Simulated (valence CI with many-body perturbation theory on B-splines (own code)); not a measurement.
## Run record, Rf XC

Computed by configuration interaction combined with many-body perturbation theory (CI+MBPT): five valence electrons over a frozen Dirac-Fock core [Ne], radial functions for each j: 6 s, 6 p, 5 d, 3 f, 1 g, with the one-electron correlation potential Σ1 (screened to all orders), the two-electron term Σ2, the three-electron term Σ3, Breit, model QED; selected single and double excitations, second order for the rest, scaled by the run's own slope (own B-spline code, finite nucleus).

Command, and the settings that its task file holds:

```sh
python run_cv.py task.json out
```

```
atom Rf  Z=104  mass_number=267  rms_radius_fm=5.9532
core [Ne]
valence 3s2 3p3
avg = 1
basis = S
breit = 1
cap = 10000
capref = 1200
cscale = 1
de = 0.0
dress = 0
eps = 2e-08
extrap = 1
h = 0.27
hh = 1
l2 = 3
lcore = 6
maxit = 60
n2 = 5
natural = 1
nlev = 20
nno = [3, 3, 3, 2, 1]
nroot = 26
nsp = [3, 3, 2, 1, 0]
pt2 = 1
qed = 1
rpa = 1
s1 = 1
s2 = 1
s3 = 1
screen = 1
tol = 0.03
whole = 1
```

It took 15 s on 1 thread of Arm Neoverse V1 (shared host).

Log. The first blocks belong to the next ion, which gives the ionisation energy. Fields: 2J, parity (1 odd), roots, reference size, generating configurations, candidates as configurations/state functions, variational space P, stored matrix elements, Davidson steps; e2 is the range of second-order energies in hartree. The first line gives the box (bohr), its intervals, the orbitals and the steps of their self-consistent field. Window is the range of levels sought, series limit the energy at which the first omitted orbital would enter, core excitation an estimate of the first excitation out of the core, left out the lowest levels not solved, and shifts from estimates the range by which levels moved from their first estimate, all in cm⁻¹.

```
rmax 0.9 intervals 52 orbitals 36 references ['3s2 3p3', '3s2 3p2 3d', '3s 3p4', '3s2 3p 3d2', '3s 3p3 3d'] scf 3 t 0.7
2J=0 par=0 roots 2 ref 24 generators 6 cand 2710/4112 P 719/1000 nnz 0 it 0
2J=0 par=0 roots 2 ref 24 generators 7 cand 2461/4106 P 1397/2100 nnz 0 it 2
   second order: generators 8 cand 1783/3006 e2 -0.00001 -0.00000
reference levels 426, estimated 70, window 21390245 1/cm; series limit 72048664, core excitation 130324753
2J=3 par=1 roots 6 ref 34 generators 7 cand 5619/46565 P 930/3546 nnz 1.3e+06 it 2
2J=3 par=1 roots 6 ref 34 generators 13 cand 7029/63464 P 2030/9999 nnz 8.6e+06 it 3
   second order: generators 21 cand 6713/69094 e2 -0.00569 -0.00059
2J=3 par=0 roots 7 ref 74 generators 6 cand 5088/41613 P 930/3588 nnz 1.3e+06 it 2
2J=3 par=0 roots 7 ref 74 generators 13 cand 6747/64257 P 2042/10000 nnz 8.3e+06 it 3
   second order: generators 22 cand 6706/69069 e2 -0.00324 -0.00097
2J=5 par=0 roots 7 ref 76 generators 6 cand 5154/49111 P 878/3604 nnz 1.5e+06 it 2
2J=5 par=0 roots 7 ref 76 generators 12 cand 6834/76916 P 1932/9996 nnz 8.5e+06 it 3
   second order: generators 22 cand 6847/84332 e2 -0.00396 -0.00177
2J=5 par=1 roots 5 ref 31 generators 6 cand 5701/55201 P 831/3536 nnz 1.3e+06 it 2
2J=5 par=1 roots 5 ref 31 generators 9 cand 6347/71343 P 1840/9993 nnz 8.8e+06 it 3
   second order: generators 20 cand 7653/88388 e2 -0.00590 -0.00214
2J=1 par=1 roots 5 ref 22 generators 6 cand 5082/25851 P 1168/3528 nnz 1.1e+06 it 2
2J=1 par=1 roots 5 ref 22 generators 10 cand 5886/33200 P 2666/10000 nnz 7.5e+06 it 2
   second order: generators 20 cand 6850/47011 e2 -0.00152 -0.00031
2J=1 par=0 roots 5 ref 47 generators 6 cand 5085/25843 P 1179/3553 nnz 1.2e+06 it 2
2J=1 par=0 roots 5 ref 47 generators 9 cand 5611/31406 P 2698/10000 nnz 7.7e+06 it 2
   second order: generators 20 cand 5658/35361 e2 -0.00065 -0.00023
2J=7 par=0 roots 4 ref 54 generators 4 cand 4218/45371 P 781/3560 nnz 1.5e+06 it 2
2J=7 par=0 roots 4 ref 54 generators 8 cand 5897/70862 P 1662/9999 nnz 9.5e+06 it 3
   second order: generators 15 cand 6551/80384 e2 -0.00365 -0.00199
2J=7 par=1 roots 2 ref 23 generators 4 cand 4201/45407 P 807/3518 nnz 1.4e+06 it 2
2J=7 par=1 roots 2 ref 23 generators 6 cand 5077/54618 P 1588/9996 nnz 1.1e+07 it 2
   second order: generators 11 cand 6109/74169 e2 -0.00215 -0.00108
2J=9 par=0 roots 2 ref 34 generators 3 cand 2995/29757 P 870/3542 nnz 1.5e+06 it 2
2J=9 par=0 roots 2 ref 34 generators 4 cand 3633/43813 P 1788/9995 nnz 1e+07 it 2
   second order: generators 13 cand 5674/59610 e2 -0.00079 -0.00071
left out: unestimated 31185107, estimated 24180727, shifts from estimates -108 to 42
operators 0.5
```

The Davidson iterations converged. The settings are bad on purpose, so the numbers may not be properties of the ion.

No measured spectrum was set against this ion. As an estimate, large intervals hold to a few tenths of a per cent, small ones and those within an open d or f shell to about a per cent. Among the levels kept, up to 870 cm⁻¹ of a level comes from second order outside the variational space, and about a tenth of that is noise between levels of different J, which matters for small intervals.

* Valence energy: -2882.669 hartree
* Ionisation energy: 13577 eV (NIST: 13600 ± 300 eV (theoretical))
* Reference configurations for the orbitals: 3s2 3p3, 3s2 3p2 3d, 3s 3p4, 3s2 3p 3d2, 3s 3p3 3d
* Radial orbitals: 36
* Box radius: 0.9365 bohr
* Largest variational space: 10000
* Lowest levels: (3s^2 3p1/2^2 3p3/2) J=3/2 0.00, (3s^2 3p1/2^2 3d3/2) J=3/2 2891.8, (3s^2 3p1/2^2 3d5/2) J=5/2 6202.8, (3s^2 3p1/2 3p3/2^2) J=3/2 15717, (3s^2 3p1/2 3p3/2^2) J=5/2 15843, (3s^2 3p1/2 3p3/2^2) J=1/2 16044, (3s 3p1/2^2 3p3/2^2) J=5/2 18216, (3s^2 3p1/2 3p3/2 3d3/2) J=3/2 [a] 18458, (3s^2 3p1/2 3p3/2 3d3/2) J=5/2 [a] 18549, (3s^2 3p1/2 3p3/2 3d3/2) J=1/2 [a] 18559, (3s^2 3p1/2 3p3/2 3d3/2) J=1/2 [b] 18624, (3s^2 3p1/2 3p3/2 3d3/2) J=3/2 [b] 18643, (3s^2 3p1/2 3p3/2 3d3/2) J=7/2 18685, (3s^2 3p1/2 3p3/2 3d3/2) J=5/2 [b] 19113 × 10³ cm⁻¹

Levels are named by their leading jj configuration (3d3/2^4 stands for four electrons in 3d with j = 3/2), which in mixed levels can hold well under half, so a name can repeat and another be missing. Letters in brackets count levels of one name in rising energy.
